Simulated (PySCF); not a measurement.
Spectrum to structure. Method used: PySCF, TDDFT B3LYP/def2-SVPD, vertical, gas phase, core orbitals frozen in the response. Geometries: GFN2-xTB, one conformer each.

| state | E (eV) | λ (nm) | f |
| --- | --- | --- | --- |
| S1 | 6.01 | 206.3 | 0.031 |
| S2 | 6.19 | 200.3 | 0.0009 |
| S3 | 6.25 | 198.3 | 0.0015 |
| S4 | 6.59 | 188.3 | 0.0060 |
| S5 | 6.67 | 186.0 | 0.0039 |
| S6 | 6.84 | 181.3 | 0.0014 |
| S7 | 6.89 | 180.0 | 0.035 |
| S8 | 7.01 | 176.8 | 0.036 |

Orbital energies (eV): HOMO-3 -9.63, HOMO-2 -9.29, HOMO-1 -7.83, HOMO -7.55, LUMO -0.69, LUMO+1 -0.16, LUMO+2 0.12.

Question: Which structure fits? All have the formula C5H6FNSi.
A. `CC#C[C@H](C#N)[SiH2]F`
B. `C=C(/C=C\C#N)[SiH2]F`
C. `C=C(F)/C=C\[SiH2]C#N`
D. `F[SiH2]c1cccnc1`
E. `CC#C[Si@@H](C#N)CF`

Answer: A. Its S1, at 6.01 eV, is the highest among the candidates; the nearest of the others has S1 at 5.75 eV. S1 is HOMO→LUMO (94%). Löwdin shares by element: HOMO carbon 81% or more (atoms not listed hold the other 19%); LUMO silicon 37%, hydrogen 24% or more, carbon 9% or more (atoms not listed hold the other 30%). At the same level the other candidates give, for their lowest levels:
- `C=C(/C=C\C#N)[SiH2]F`: 5.00 eV (f 0.508); 5.45 eV (f 0.001); 5.75 eV (f 0.000); 5.94 eV (f 0.000); 6.00 eV (f 0.011); T1 2.84 eV; HOMO -7.47, LUMO -2.58 eV
- `CC#C[Si@@H](C#N)CF`: 5.75 eV (f 0.003); 5.91 eV (f 0.006); 5.95 eV (f 0.006); 6.58 eV (f 0.033); 6.66 eV (f 0.043); T1 4.91 eV; HOMO -8.02, LUMO -1.05 eV
- `C=C(F)/C=C\[SiH2]C#N`: 5.24 eV (f 0.570); 6.05 eV (f 0.001); 6.19 eV (f 0.000); 6.43 eV (f 0.016); 6.52 eV (f 0.002); T1 3.06 eV; HOMO -7.41, LUMO -2.22 eV
- `F[SiH2]c1cccnc1`: 4.63 eV (f 0.003); 4.78 eV (f 0.001); 5.52 eV (f 0.036); 6.12 eV (f 0.033); 6.15 eV (f 0.064); T1 4.05 eV; HOMO -7.28, LUMO -1.35 eV

Shape of the structure used: `[CH3:1][C:2]#[C:3][C@H:4]([C:5]#[N:6])[SiH2:7][F:8]`: C3–C4–Si7–F8 -65°.
Triplets come from the Tamm–Dancoff approximation.

Cost: 5 timed runs behind this (TDDFT B3LYP/def2-SVPD; inputs of 14 atoms) needed 60 to 79 s of wall time each (median 64 s), on one thread of Arm Neoverse N1. The hosts were shared with other jobs.
